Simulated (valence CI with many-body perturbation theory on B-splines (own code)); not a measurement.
Fl¹⁰⁸⁺ in brief

Calculated by configuration interaction combined with many-body perturbation theory (CI+MBPT): four valence electrons over a frozen Dirac-Fock core [He], radial functions for each j: 11 s, 11 p, 9 d, 7 f, 5 g, 2 h, 1 i, with the one-electron correlation potential Σ1, the two-electron term Σ2, the three-electron term Σ3, Breit, model QED; selected CI, second order for the rest (own B-spline code, finite nucleus).

The last digits are not significant, and no measured levels were compared; by estimate large intervals hold to a few tenths of a per cent, small ones and those within an open d or f shell to about a per cent. Among the levels kept, up to 320 cm⁻¹ of a level comes from second order outside the variational space, and about a tenth of that is noise between levels of different J, which matters for small intervals. The start configuration was taken from a lighter ion of the sequence.

Levels are named by their leading jj configuration (3d3/2^4 stands for four electrons in 3d with j = 3/2), which in mixed levels can hold well under half, so a name can repeat and another be missing.

Rates and lifetimes use the calculated energies. Strong lines usually hold to 10 to 20 %, long lifetimes can be off by a factor of two.

What is the ground level?

(2s^2 2p1/2^2) J=0, composition 67 % 2s2 2p2 3P + 33 % 2s2 2p2 1S.

Where does the other parity begin?

At (2s 2p1/2^2 2p3/2) J=2, 12947 eV.

What are the static dipole polarisabilities of the lowest levels?

(2s^2 2p1/2^2) J=0 3.80e-06 bohr³, of which the core gives 1.98e-08.

How well does LS coupling describe the low levels?

Among the lowest 20 levels the leading LS term, summed over configurations, holds 68 % on average. For single configurations the figures are 67 % in LS and 100 % in jj coupling. Terms mix most in the J = 1 level at 13119 eV, where the leading one holds 33 %.

Among levels below 46856 eV, which E1 lines absorb most strongly from the ground level?

to (2s^2 2p1/2 3d3/2) J=1 at 0.03422 nm, f = 0.722; to (2s 2p1/2^2 2p3/2) J=1 at 0.09451 nm, f = 0.630; to (2s 2p1/2^2 3p1/2) J=1 at 0.03770 nm, f = 0.278.

The calculation behind this needed 3.3 min (wall time) on one thread of Intel Xeon Platinum 8375C (Ice Lake). The host was shared with other jobs, which can slow a run.
